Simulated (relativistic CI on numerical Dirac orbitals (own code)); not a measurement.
Electric-dipole transitions in Og VII

Computed by Dirac-Coulomb-Breit CI, separate exchange-only KLI orbitals for each configuration, model QED, unscaled Slater integrals (own radial code, finite nucleus).

Configurations in the expansion (outside the closed core [Rn] 5f14): 6d¹⁰7s², 6d¹⁰7s7p, 6d¹⁰7s7d, 6d⁹7s²6f, 6d⁹7s²7p, 6d¹⁰7s7f, 6d¹⁰7s6f, 6d¹⁰7s8s, 6d⁹7s²6g, 6d¹⁰7p², 6d⁹6f7p², 6d⁹7p³, 6d¹⁰6f², 6d⁹6f³, 6d⁹6f²7p, 6d¹⁰6f7p. Double excitations out of closed p, d and f shells are left out; levels of such configurations are missing from the list, as are those of other unlisted configurations, and high levels can miss mixing partners. These lack a partner that the ground configuration has and come out too high: 6d⁹7s²6g.

```csv
λ vac (Å),Lower,Upper,A (s⁻¹),E lower (eV),E upper (eV)
177.71,6d¹⁰7s² ¹S0 [1],6d⁹7s²6f ¹P°1 [60],1.34e+12,0.0000,69.7664
220.35,6d¹⁰7s² ¹S0 [1],6d⁹7s²6f ³D°1 [42],5.34e+10,0.0000,56.2662
313.51,6d¹⁰7s² ¹S0 [1],6d⁹7s²7p ¹P°1 [13],2.73e+10,0.0000,39.5474
374.26,6d¹⁰7s7p ³P°2 [6],6d¹⁰7p² ³P2 [54],1.79e+10,27.9873,61.1155
375.53,6d¹⁰7s7p ³P°1 [3],6d¹⁰7s7d ³D2 [25],3.54e+10,13.1449,46.1611
377.23,6d¹⁰7s7p ³P°1 [3],6d¹⁰7s7d ³D1 [24],1.74e+10,13.1449,46.0117
378.37,6d¹⁰7s7p ³P°0 [2],6d¹⁰7p² ³P1 [20],2.58e+10,11.8246,44.5923
388.19,6d¹⁰7s6f ¹F°3 [18],6d¹⁰6f7p ¹D2 [72],2.23e+10,43.7703,75.7097
391.39,6d¹⁰7s7p ¹P°1 [8],6d¹⁰7p² ³P2 [54],2.37e+10,29.4377,61.1155
394.23,6d¹⁰7s6f ³F°3 [15],6d¹⁰6f7p ³F4 [66],1.38e+10,42.0031,73.4527
396.32,6d¹⁰7s6f ¹F°3 [18],6d¹⁰6f7p ¹G4 [71],1.54e+10,43.7703,75.0544
396.71,6d¹⁰7s² ¹S0 [1],6d⁹7s²7p ³D°1 [10],1.86e+10,0.0000,31.2534
398.15,6d¹⁰7s6f ³F°4 [17],6d¹⁰6f7p ³G5 [67],2.00e+10,42.4947,73.6350
639.08,6d¹⁰7s7p ³P°2 [6],6d¹⁰7s7d ³D3 [29],1.39e+10,27.9873,47.3877
645.95,6d¹⁰7s7p ¹P°1 [8],6d¹⁰7s7d ¹D2 [30],1.17e+10,29.4377,48.6317
672.20,6d¹⁰7s7p ³P°2 [6],6d¹⁰7s8s ³S1 [26],1.37e+10,27.9873,46.4319
729.40,6d¹⁰7s7d ³D1 [24],6d¹⁰7s7f ³F°2 [56],7.15e+09,46.0117,63.0100
733.86,6d¹⁰7s7d ³D2 [25],6d¹⁰7s7f ³F°3 [57],8.10e+09,46.1611,63.0559
785.08,6d¹⁰7s7d ³D3 [29],6d¹⁰7s7f ³F°4 [58],8.98e+09,47.3877,63.1802
842.22,6d¹⁰7s7d ¹D2 [30],6d¹⁰7s7f ¹F°3 [59],4.87e+09,48.6317,63.3529
```

Terms are leading LS components. Brackets give the number of a level in order of energy, since labels repeat. The list gives strong lines, with weight on those to low levels, without lines whose two gauges differ by over a factor of 2.5, among the lowest 142 of 1429 levels, so that lines to higher ones, which can be the strongest, are missing. Levels whose partners in the same complex of configurations lie outside the list can be far off, and so can their lines. Rates are taken at the computed energies, electric ones in the length gauge.

At this charge configurations can still be misplaced by up to about 7 % of their energy. Levels and lines within the n = 5 or 6 shells can be off by up to 10 % or somewhat more, and those that change n by about 2 %, since core polarisation is missing.

LS names give the leading component of a level, which can be under half, so a name can repeat, a term be missing and a line seem to break the LS rules.

The calculation behind this took 4.6 s of wall time on one thread of Arm Neoverse N1. The host was shared with other jobs.
